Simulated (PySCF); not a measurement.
V(CN)3: V(III) (d2), charge 0. The structure is a model geometry with rigid ligands and bond lengths from ionic radii, not a minimum; coordination trigonal planar, point group D3h, metal–donor distances 1.86 Å.

```
7

V     0.0000    0.0000    0.0000
C     1.8600    0.0000    0.0000
N     3.0250    0.0000    0.0000
C    -0.9300    1.6108    0.0000
N    -1.5125    2.6197    0.0000
C    -0.9300   -1.6108    0.0000
N    -1.5125   -2.6197    0.0000
```

Method (PySCF 2.14, density fitting): CASSCF(2,5) with orbitals averaged over all microstates of the shell, strongly contracted NEVPT2 on the averaged canonical orbitals; basis x2c-TZVPall on the metal, x2c-SVPall elsewhere; spin-free X2C; gas phase; spin-orbit coupling by state interaction with the mean-field operator over all roots.

Task: What is the ground state?

Result: 3A2' (S = 1, orbital degeneracy 1), orbital occupations from the lowest 1.0 1.0 0.0 0.0 0.0, by NEVPT2.

Task: Where do the spin-allowed transitions within the shell lie?

Result: By NEVPT2: 3E'' at 3115 cm⁻¹; 3A1'' at 13883 cm⁻¹ (720 nm); 3E' at 13903 cm⁻¹ (719 nm); 3A2'' at 14081 cm⁻¹ (710 nm); 3E'' at 18332 cm⁻¹ (546 nm); 3A2' at 35404 cm⁻¹ (282 nm). The strongest, at 13883 cm⁻¹, has f = 1.4e-03.

Task: Which is the lowest state of another spin?

Result: 1E' at 10095 cm⁻¹ by NEVPT2; CASSCF alone puts it at 11986 cm⁻¹ above the same ground state.

Task: Give the fitted ligand-field and repulsion parameters.

Result: At CASSCF level (the NEVPT2 levels don't fit a ligand-field model well): orbital energies 0, 0, 230, 14328, 14328 cm⁻¹; B = 767 cm⁻¹; C = 3226 cm⁻¹; B over its free-ion value at the same level 0.706; the fit misses the states by 612 cm⁻¹ rms, so splittings below that are unsure; ζ = 151 cm⁻¹ (free ion 209).

Task: What magnetic behaviour follows?

Result: The ground multiplet follows a spin Hamiltonian with S = 1, g = 1.771, 1.771, 1.998, D = 10.71 cm⁻¹, E/|D| = 0.00 (spin-orbit part alone); the lowest levels hold 100 % of the spin-free ground state. μeff is 2.80 μB at 300 K and 2.39 μB at 10 K; the spin-only value is 2.83 μB.

The geometry is a model, and the complex may not exist in this form. An active orbital has only 0.72 squared overlap with the free ion's shell, so the metal shell alone is a small active space here. NEVPT2 on the d shell alone tends to put d–d bands too high for such charged or covalently bound ions.

The job took 7.6 s on one thread of Arm Neoverse V2 (shared host), with 132 basis functions, launched as `OMP_NUM_THREADS=1 python lf_run.py task.json out`.
